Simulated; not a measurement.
`O[SiH](S)[GeH3]` and `O=C[SiH](O)S` differ in one atom or group.

PBE0-D4/def2-TZVP geometries, multiplicity 1. Each molecule was computed in one conformer, which needn't be the lowest.

Scalar relativity is left out up to krypton.

| property | `O[SiH](S)[GeH3]` |
| --- | --- |
| LUMO energy (B3LYP/def2-TZVPP) / eV | -0.39 |
| size of the dipole moment (PBE/def2-TZVPP) / D | 1.72 |
| size of the dipole moment (B3LYP/def2-TZVPP) / D | 1.79 |
| HOMO energy (PBE0/def2-TZVPP) / eV | -7.46 |
| LUMO energy (ωB97M-V/def2-TZVPP) / eV | 1.51 |
| HOMO–LUMO gap (PBE0/def2-TZVPP) / eV | 7.29 |

**Question.** What does the change do to each property? (Estimate.)

**Answer.** The program gave:
```csv
property,`O=C[SiH](O)S`,shift
LUMO energy (B3LYP/def2-TZVPP) / eV,-2.24,-1.85
size of the dipole moment (PBE/def2-TZVPP) / D,1.02,-0.70
size of the dipole moment (B3LYP/def2-TZVPP) / D,1.14,-0.65
HOMO energy (PBE0/def2-TZVPP) / eV,-7.33,0.13
LUMO energy (ωB97M-V/def2-TZVPP) / eV,0.28,-1.23
HOMO–LUMO gap (PBE0/def2-TZVPP) / eV,5.33,-1.96
```

With PBE0 the HOMO rises by 0.13 eV and the LUMO falls by 1.83 eV, so the gap narrows by about 1.96 eV. PBE moves the HOMO by 0.40 eV and ωB97M-V by -0.03 eV. Dipoles are sizes alone; their direction can turn.

B3LYP here is the variant with VWN-RPA as its local correlation; programs differ in this.

Positive LUMOs are unbound, so they and the gaps depend on the basis.

Wall times of runs on species here (9 to 10 atoms): PBE0-D4/def2-TZVPP single point (2 runs), 2 to 2.8 s each; wB97M-V/def2-TZVPP single point (2 runs), 6.5 to 11 s each; PBE0-D4/def2-TZVP relaxation (2 runs), 26 to 45 s each. They ran on 4 threads of Arm Neoverse V2 or Intel Xeon Platinum 8488C. The hosts were shared with other jobs. The program was a development build.
